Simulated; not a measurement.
Reactions of `[CH3][Al]([F])[SiH2]F`.

Calculated with an electronic-structure code (gas phase, PBE0-D4/def2-TZVP geometries, no zero-point term in ΔE). CCSD(T)/CBS is the MP2 limit (def2-TZVPP, def2-QZVPP) plus CCSD(T) − MP2 in def2-TZVPP, frozen cores. This one scheme is used for every species, atoms too. Functionals use def2-TZVPP. Open shells (•) are unrestricted, without spin–orbit coupling. Spin–orbit coupling would lower the free atoms: a little for Al, C, F, Si. Bonds to Ge are less sure, by a few kJ/mol each and by 10 to 20 or more in all where they break to atoms, as the def2 sets lack core-valence functions. Scalar relativity is left out up to krypton. Each species was taken in one conformer, which may not be the lowest.

```
                                                                                    reaction  ωB97M-V (eV)
                                      `[CH3][Al]([F])[SiH2]F` → Al• + C• + 2 F• + 5 H• + Si•         37.16
`[CH3][Al]([F])[SiH2]F` + `N[C](O)(F)[GeH3]` → `[CH3][Al]([OH])[SiH2]F` + `N[C](F)(F)[GeH3]`          0.53
             `[CH3][Al]([F])[SiH2]F` + `COC(C)=N` → `COC(=N)[SiH2]F` + `[CH3][Al]([CH3])[F]`         -0.32
                      `[CH3][Al]([F])[SiH2]F` + `O=CO` → `O=C[SiH2]F` + `[CH3][Al]([OH])[F]`         -0.97
                        `[CH3][Al]([F])[SiH2]F` + CH₃NH₂ → `C[NH][Al]([CH3])[F]` + `F[SiH3]`         -1.10
               `[CH3][Al]([F])[SiH2]F` + `N#CC(O)S` → `[CH3][Al]([F])[C]#N` + `OC(S)[SiH2]F`         -1.11
```

Give the CCSD(T)/CBS values in the same order. (Best estimate.)

Computed: 37.34, 0.58, -0.26, -1.02, -1.07, -1.09 eV.

Largest T1 diagnostic: 0.018, for Al•.

Wall times of runs on species here (5 to 12 atoms): PBE0-D4/def2-TZVPP single point (16 runs), 0.55 to 7 s each on 2 to 4 threads; wB97M-V/def2-TZVPP single point (16 runs), 2.7 to 27 s each on 2 to 4 threads; PBE0-D4/def2-TZVP vibrational analysis (10 runs), 7.5 s to 5.1 min each on 2 to 4 threads; CCSD(T)/def2-QZVPP single point (2 runs), 13 s to 8 min each on 2 threads. They ran on various AMD EPYC, Arm Neoverse and Intel Xeon processors (where recorded). Some hosts were shared with other jobs. The program was a development build.
